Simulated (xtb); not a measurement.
xtb input (GFN1-xTB):

```bash
xtb mol.xyz --gfn 1 --sp --chrg -1 --uhf 1
```
mol.xyz:
```
4

W     -0.03715064    -0.06264875    -0.05076044
O      1.65437362    -0.15395893    -0.54203499
O     -0.40034534    -0.64888629     1.57261805
O     -0.91038481     1.38234614    -0.56104901
```

Output:

```
-----------------------------------------------------------
     |                   =====================                   |
     |                           x T B                           |
     |                   =====================                   |
     |                         S. Grimme                         |
     |          Mulliken Center for Theoretical Chemistry        |
     |                    University of Bonn                     |
      -----------------------------------------------------------

   xtb is free software: you can redistribute it and/or modify it under
   the terms of the GNU Lesser General Public License as published by
   the Free Software Foundation, either version 3 of the License, or
   (at your option) any later version.

   xtb is distributed in the hope that it will be useful,
   but WITHOUT ANY WARRANTY; without even the implied warranty of
   MERCHANTABILITY or FITNESS FOR A PARTICULAR PURPOSE.  See the
   GNU Lesser General Public License for more details.

   Cite this work as:
   * C. Bannwarth, E. Caldeweyher, S. Ehlert, A. Hansen, P. Pracht,
     J. Seibert, S. Spicher, S. Grimme, WIREs Comput. Mol. Sci., 2020, 11,
     e01493. DOI: 10.1002/wcms.1493

   for GFN2-xTB:
   * C. Bannwarth, S. Ehlert and S. Grimme., J. Chem. Theory Comput., 2019,
     15, 1652-1671. DOI: 10.1021/acs.jctc.8b01176
   for GFN1-xTB:
   * S. Grimme, C. Bannwarth, P. Shushkov, J. Chem. Theory Comput., 2017,
     13, 1989-2009. DOI: 10.1021/acs.jctc.7b00118
   for GFN0-xTB:
   * P. Pracht, E. Caldeweyher, S. Ehlert, S. Grimme, ChemRxiv, 2019, preprint.
     DOI: 10.26434/chemrxiv.8326202.v1
   for GFN-FF:
   * S. Spicher and S. Grimme, Angew. Chem. Int. Ed., 2020, 59, 15665-15673.
     DOI: 10.1002/anie.202004239

   for ALPB and GBSA implicit solvation:
   * S. Ehlert, M. Stahn, S. Spicher, S. Grimme, J. Chem. Theory Comput.,
     2021, 17, 4250-4261. DOI: 10.1021/acs.jctc.1c00471

   for ddCOSMO and CPCM-X implicit solvation:
   * M. Stahn, S. Ehlert, S. Grimme, J. Phys. Chem. A,
     2023, XX, XXXX-XXXX. DOI: 10.1021/acs.jpca.3c04382

   for DFT-D4:
   * E. Caldeweyher, C. Bannwarth and S. Grimme, J. Chem. Phys., 2017,
     147, 034112. DOI: 10.1063/1.4993215
   * E. Caldeweyher, S. Ehlert, A. Hansen, H. Neugebauer, S. Spicher,
     C. Bannwarth and S. Grimme, J. Chem. Phys., 2019, 150, 154122.
     DOI: 10.1063/1.5090222
   * E. Caldeweyher, J.-M. Mewes, S. Ehlert and S. Grimme, Phys. Chem. Chem. Phys.
     2020, 22, 8499-8512. DOI: 10.1039/D0CP00502A

   for sTDA-xTB:
   * S. Grimme and C. Bannwarth, J. Chem. Phys., 2016, 145, 054103.
     DOI: 10.1063/1.4959605

   in the mass-spec context:
   * V. Asgeirsson, C. Bauer and S. Grimme, Chem. Sci., 2017, 8, 4879.
     DOI: 10.1039/c7sc00601b
   * J. Koopman and S. Grimme, ACS Omega 2019, 4, 12, 15120-15133.
     DOI: 10.1021/acsomega.9b02011

   for metadynamics refer to:
   * S. Grimme, J. Chem. Theory Comput., 2019, 155, 2847-2862
     DOI: 10.1021/acs.jctc.9b00143

   for SPH calculations refer to:
   * S. Spicher and S. Grimme, J. Chem. Theory Comput., 2021, 17, 1701-1714
     DOI: 10.1021/acs.jctc.0c01306

   for ONIOM refer to:
   * C. Plett, A. Katbashev, S. Ehlert, S. Grimme, M. Bursch,
     Phys. Chem. Chem. Phys., 2023, 25, 17860-17868. DOI: 10.1039/D3CP02178E

   for DIPRO refer to:
   * J. Kohn, N. Gildemeister, S. Grimme, D. Fazzi, A. Hansen,
     J. Chem. Phys., 2023, just accepted.

   for PTB refer to:
   * S. Grimme, M. Mueller, A. Hansen, J. Chem. Phys., 2023, 158, 124111.
     DOI: 10.1063/5.0137838

   with help from (in alphabetical order)
   P. Atkinson, C. Bannwarth, F. Bohle, G. Brandenburg, E. Caldeweyher
   M. Checinski, S. Dohm, S. Ehlert, S. Ehrlich, I. Gerasimov, C. Hölzer
   A. Katbashev, J. Kohn, J. Koopman, C. Lavigne, S. Lehtola, F. März, M. Müller,
   F. Musil, H. Neugebauer, J. Pisarek, C. Plett, P. Pracht, F. Pultar,
   J. Seibert, P. Shushkov, S. Spicher, M. Stahn, M. Steiner, T. Strunk,
   J. Stückrath, T. Rose, and J. Unsleber

   ID    Z sym.   atoms
    1   74 W      1
    2    8 O      2-4

           -------------------------------------------------
          |                Calculation Setup                |
           -------------------------------------------------

           -------------------------------------------------
          |                 G F N 1 - x T B                 |
           -------------------------------------------------

        Reference                      10.1021/acs.jctc.7b00118
      * Hamiltonian:
        H0-scaling (s, p, d)           1.850000    2.250000    2.000000
        zeta-weighting                 0.000000
      * Dispersion:
        s8                             2.400000
        a1                             0.630000
        a2                             5.000000
        s9                             0.000000
      * Repulsion:
        kExp                           1.500000
        rExp                           1.000000
      * Coulomb:
        alpha                          2.000000
        third order                    atomic
        anisotropic                    false
      * Halogen bond correction:
        rad-scale                      1.300000
        damping                        0.440000

          ...................................................
          :                      SETUP                      :
          :.................................................:
          :  # basis functions                  22          :
          :  # atomic orbitals                  21          :
          :  # shells                            9          :
          :  # electrons                        25          :
          :  # halogen bonds                     0          :
          :  max. iterations                   250          :
          :  Hamiltonian                  GFN1-xTB          :
          :  restarted?                      false          :
          :  GBSA solvation                  false          :
          :  PC potential                    false          :
          :  electronic temp.          300.0000000     K    :
          :  accuracy                    1.0000000          :
          :  -> integral cutoff          0.2500000E+02      :
          :  -> integral neglect         0.1000000E-07      :
          :  -> SCF convergence          0.1000000E-05 Eh   :
          :  -> wf. convergence          0.2000000E-04 e    :
          :  Broyden damping             0.4000000          :
          :  net charge                         -1          :
          :  unpaired electrons                  1          :
          ...................................................

 iter      E             dE          RMSdq      gap      omega  full diag
   1    -16.7510061 -0.167510E+02  0.978E+00    1.52       0.0  T
   2    -16.7537700 -0.276393E-02  0.582E+00    1.59       1.0  T
   3    -16.7537371  0.329585E-04  0.536E-01    1.58       1.0  T
   4    -16.7537970 -0.599486E-04  0.131E-02    1.59       3.8  T
   5    -16.7537970 -0.106799E-07  0.258E-03    1.59      19.4  T
   6    -16.7537970 -0.516957E-08  0.102E-05    1.59    4910.7  T
   7    -16.7537970 -0.110134E-12  0.183E-07    1.59  100000.0  T

   *** convergence criteria satisfied after 7 iterations ***

         #    Occupation            Energy/Eh            Energy/eV
      -------------------------------------------------------------
         1        2.0000           -0.4814090             -13.0998
       ...           ...                  ...                  ...
         7        2.0000           -0.2718890              -7.3985
         8        2.0000           -0.2718890              -7.3985
         9        2.0000           -0.2555795              -6.9547
        10        2.0000           -0.2367195              -6.4415
        11        2.0000           -0.2367195              -6.4415
        12        2.0000           -0.2293358              -6.2405
        13        1.0000           -0.0965468              -2.6272 (HOMO)
        14                         -0.0382300              -1.0403 (LUMO)
        15                         -0.0382300              -1.0403
        16                          0.1086314               2.9560
        17                          0.1086314               2.9560
        18                          0.1699306               4.6240
       ...                                ...                  ...
        21                          0.8508110              23.1517
      -------------------------------------------------------------
                  HL-Gap            0.0583167 Eh            1.5869 eV
             Fermi-level           -0.1153209 Eh           -3.1380 eV

 SCC (total)                   0 d,  0 h,  0 min,  0.007 sec
 SCC setup                      ...        0 min,  0.000 sec (  2.072%)
 Dispersion                     ...        0 min,  0.000 sec (  0.781%)
 classical contributions        ...        0 min,  0.000 sec (  0.399%)
 integral evaluation            ...        0 min,  0.002 sec ( 30.243%)
 iterations                     ...        0 min,  0.002 sec ( 28.323%)
 molecular gradient             ...        0 min,  0.002 sec ( 34.330%)
 printout                       ...        0 min,  0.000 sec (  3.506%)

         :::::::::::::::::::::::::::::::::::::::::::::::::::::
         ::                     SUMMARY                     ::
         :::::::::::::::::::::::::::::::::::::::::::::::::::::
         :: total energy             -16.690206205503 Eh    ::
         :: gradient norm              0.062381484056 Eh/a0 ::
         :: HOMO-LUMO gap              1.586879189583 eV    ::
         ::.................................................::
         :: SCC energy               -16.753797041617 Eh    ::
         :: -> electrostatic           0.367047590775 Eh    ::
         :: repulsion energy           0.064504582615 Eh    ::
         :: dispersion energy         -0.000913746501 Eh    ::
         :: halogen bond corr.         0.000000000000 Eh    ::
         :: add. restraining           0.000000000000 Eh    ::
         :: total charge              -1.000000000000 e     ::
         :::::::::::::::::::::::::::::::::::::::::::::::::::::

           -------------------------------------------------
          |                Property Printout                |
           -------------------------------------------------

    * Orbital Energies and Occupations

         #    Occupation            Energy/Eh            Energy/eV
      -------------------------------------------------------------
         1        2.0000           -0.4814090             -13.0998
         2        2.0000           -0.4770154             -12.9802
         3        2.0000           -0.4770154             -12.9802
         4        2.0000           -0.2914222              -7.9300
         5        2.0000           -0.2914222              -7.9300
         6        2.0000           -0.2762842              -7.5181
         7        2.0000           -0.2718890              -7.3985
         8        2.0000           -0.2718890              -7.3985
         9        2.0000           -0.2555795              -6.9547
        10        2.0000           -0.2367195              -6.4415
        11        2.0000           -0.2367195              -6.4415
        12        2.0000           -0.2293358              -6.2405
        13        1.0000           -0.0965468              -2.6272 (HOMO)
        14                         -0.0382300              -1.0403 (LUMO)
        15                         -0.0382300              -1.0403
        16                          0.1086314               2.9560
        17                          0.1086314               2.9560
        18                          0.1699306               4.6240
        19                          0.5269187              14.3382
Note: The following floating-point exceptions are signalling: IEEE_DENORMAL
normal termination of xtb
        20                          0.5269187              14.3382
        21                          0.8508110              23.1517
      -------------------------------------------------------------
                  HL-Gap            0.0583167 Eh            1.5869 eV
             Fermi-level           -0.1153209 Eh           -3.1380 eV

  Mulliken/CM5 charges         n(s)   n(p)   n(d)
     1W     1.30914  1.91940   0.428  0.881  3.383
     2O    -0.76971 -0.97313   1.736  5.034  0.000
     3O    -0.76971 -0.97313   1.736  5.034  0.000
     4O    -0.76971 -0.97313   1.736  5.034  0.000

Wiberg/Mayer (AO) data.
largest (>0.10) Wiberg bond orders for each atom

 ---------------------------------------------------------------------------
     #   Z sym  total        # sym  WBO       # sym  WBO       # sym  WBO
 ---------------------------------------------------------------------------
     1  74 W    5.520 --     2 O    1.840     3 O    1.840     4 O    1.840
     2   8 O    2.032 --     1 W    1.840
     3   8 O    2.032 --     1 W    1.840
     4   8 O    2.032 --     1 W    1.840
 ---------------------------------------------------------------------------

Topologies differ in total number of bonds
Writing topology from bond orders to xtbtopo.mol

 dipole moment from electron density (au)
     X       Y       Z
  -0.8636  -1.4563  -1.1799  total (Debye):    5.245

           -------------------------------------------------
          | TOTAL ENERGY              -16.690206205503 Eh   |
          | GRADIENT NORM               0.062381484056 Eh/α |
          | HOMO-LUMO GAP               1.586879189583 eV   |
           -------------------------------------------------

------------------------------------------------------------------------
------------------------------------------------------------------------
 total:
 SCF:
```
